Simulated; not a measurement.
A geometry optimisation was started from the structure below. CH3F, start shape: square pyramidal with the centre at the apex.

```xyz
5

C     -0.0474     0.0000     0.3863
F      1.1659     0.0000    -0.1795
H     -0.0474     0.9761    -0.0689
H     -1.0236     0.0000    -0.0689
H     -0.0474    -0.9761    -0.0689
```
Charge 0, spin multiplicity 1.

Level of theory: frozen-core CCSD(T)/def2-TZVP, restricted as run.

After 9 energy evaluations the energy has fallen by 181.1 kcal/mol and the intended bonds are there, in a shape that is tetrahedral. The end point (C3v): minimum.

Final distances C1–F2 1.385 Å, C1–H3 1.092 Å, C1–H4 1.092 Å, C1–H5 1.092 Å; angles at C1 109, 109, 109, 110, 110, 110°.

Bonds are judged by distance (1.2 times the sum of covalent radii, 1.32 for bridging hydrogen, 1.5 where pieces are held stiffly; atoms across a flat four-ring of two O, N, S or halogen bridges, and doubly bridged s-block atoms, are not joined).
